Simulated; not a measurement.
Neutral palladium, configuration [Kr] 4d10. All-electron calculation, scalar-relativistic Kohn-Sham, PBE, spin-polarised, spherical densities, finite nucleus; Fermi nuclear charge, rms radius 4.5318 fm. Program: a radial shooting solver on a logarithmic mesh with Libxc functionals.

Normalised radial functions P(r) = r R(r), r in bohr:

| r | 3d |
|---|---|
| 0.002472 | 0.0000 |
| 0.002832 | 0.0001 |
| 0.003245 | 0.0001 |
| 0.003718 | 0.0002 |
| 0.004259 | 0.0002 |
| 0.004919 | 0.0003 |
| 0.005635 | 0.0005 |
| 0.006456 | 0.0007 |
| 0.007397 | 0.0010 |
| 0.008475 | 0.0015 |
| 0.009709 | 0.0022 |
| 0.01112 | 0.0032 |
| 0.01274 | 0.0047 |
| 0.0146 | 0.0069 |
| 0.01673 | 0.0099 |
| 0.01916 | 0.0143 |
| 0.02196 | 0.0205 |
| 0.02516 | 0.0292 |
| 0.02882 | 0.0414 |
| 0.03302 | 0.0584 |
| 0.03783 | 0.0816 |
| 0.04334 | 0.1130 |
| 0.04965 | 0.1549 |
| 0.05689 | 0.2100 |
| 0.06518 | 0.2811 |
| 0.07467 | 0.3709 |
| 0.08624 | 0.4887 |
| 0.0988 | 0.6224 |
| 0.1132 | 0.7768 |
| 0.1297 | 0.9480 |
| 0.1486 | 1.1286 |
| 0.1702 | 1.3075 |
| 0.195 | 1.4702 |
| 0.2234 | 1.5998 |
| 0.256 | 1.6794 |
| 0.2933 | 1.6948 |
| 0.336 | 1.6381 |
| 0.3849 | 1.5105 |
| 0.441 | 1.3229 |
| 0.5053 | 1.0949 |
| 0.5789 | 0.8514 |
| 0.6632 | 0.6186 |
| 0.7598 | 0.4170 |
| 0.8705 | 0.2585 |
| 0.9973 | 0.1459 |
| 1.143 | 0.0742 |
| 1.309 | 0.0336 |
| 1.512 | 0.0126 |
| 1.732 | 0.0043 |
| 1.984 | 0.0013 |
| 2.274 | 0.0003 |
| 2.605 | 0.0001 |
| 2.984 | 0.0000 |
| 3.419 | 0.0000 |
| 3.917 | 0.0000 |
| 4.488 | 0.0000 |
| 5.141 | 0.0000 |
| 5.89 | 0.0000 |

3d: eigenvalue -325.51 eV, 0 radial nodes, <r> = 0.358 bohr, 90 % of the charge inside 0.567 bohr.

Timing: the calculation behind this took 0.31 s of wall time on one thread (processor not recorded).
